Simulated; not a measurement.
Reactions of `C[S][Zn][F]`.

Isolated molecules relaxed with PBE0-D4/def2-TZVP; ΔE leaves out vibrations. CBS: MP2 limit from def2 TZ/QZ plus the TZ coupled-cluster correction, frozen cores. This one scheme is used for every species, atoms too. DFT in def2-TZVPP. Open shells (•) are unrestricted, without spin–orbit coupling. Spin–orbit coupling would lower the free atoms: a little for C, F, S. For Br outer-core shells are correlated without core-valence functions, so the limit isn't a true one: a few kJ/mol of doubt a bond, and 10 to 20 or more in all where bonds break to atoms. Scalar relativity is left out up to krypton. One conformer a species, not always the lowest.

| reaction | CCSD(T)/CBS(def2) (eV) |
| --- | --- |
| `C[S][Zn][F]` + BH₃ → `[BH2][Zn][F]` + CH₃SH | 0.84 |
| `C[S][Zn][F]` + NH₃ → `C[S][Zn][NH2]` + H–F | ? |
| `C[S][Zn][F]` + HBr → `C[S][Zn][Br]` + H–F | -0.85 |
| `C[S][Zn][F]` + HCl → `[F][Zn][Cl]` + CH₃SH | -0.45 |
| `C[S][Zn][F]` → C• + F• + 3 H• + S• + Zn (atom) | 23.10 |
| `C[S][Zn][F]` + H₂ → `[F][ZnH]` + CH₃SH | 0.58 |
| `C[S][Zn][F]` + H₂ → `C[S][ZnH]` + H–F | 0.58 |
| `C[S][Zn][F]` + HCl → `C[S][Zn][Cl]` + H–F | ? |
| `C[S][Zn][F]` + HBr → `[F][Zn][Br]` + CH₃SH | -0.64 |
| `C[S][Zn][F]` + H₂O → `C[S][Zn][OH]` + H–F | ? |

Problem. Fill in the missing values. (Estimate.)

Solution. Computed: `C[S][Zn][F]` + NH₃ → `C[S][Zn][NH2]` + H–F: +0.59 eV; `C[S][Zn][F]` + HCl → `C[S][Zn][Cl]` + H–F: -0.67 eV; `C[S][Zn][F]` + H₂O → `C[S][Zn][OH]` + H–F: +0.35 eV.

Largest T1 diagnostic: 0.018, for `[F][ZnH]`.

Wall times of runs on species here (2 to 9 atoms): CCSD(T)/def2-TZVPP single point (8 runs), 0.1 to 1.6 s each; PBE0-D4/def2-TZVPP single point (18 runs), 0.05 to 3.1 s each; PBE0-D4/def2-TZVP relaxation (18 runs), 0.15 to 47 s each; PBE0-D4/def2-TZVP vibrational analysis (17 runs), 0.15 s to 2 min each. They ran on 2 to 4 threads of various AMD EPYC, Arm Neoverse and Intel Xeon processors (where recorded). Some hosts were shared, and the program was a development build.
